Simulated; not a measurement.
Task: The californium ion Cf7+ is in [Rn] 5f(5/2: 5, 7/2: 0). Calculated with a radial shooting solver on a logarithmic mesh with Libxc functionals: Dirac Kohn-Sham, PBE, spin-unpolarised, spherical densities, finite nucleus; Fermi nuclear charge, rms radius of each element as measured or else 0.836 A^(1/3) + 0.57 fm. Sub-shells are occupied by j as written (lower j first in brackets). One electron is removed from 5f5/2, 6p1/2, 6s1/2, 6p3/2 in turn, with full relaxation. Which removal costs least, and what does each cost?

Result: 5f5/2 114.75 eV; 6p3/2 115.21 eV; 6p1/2 134.11 eV; 6s1/2 159.17 eV. The 5f5/2 electron leaves first.

Cost: 5 timed runs behind this took 0.24 to 0.25 s of wall time each (median 0.24 s), on one thread (processor not recorded).
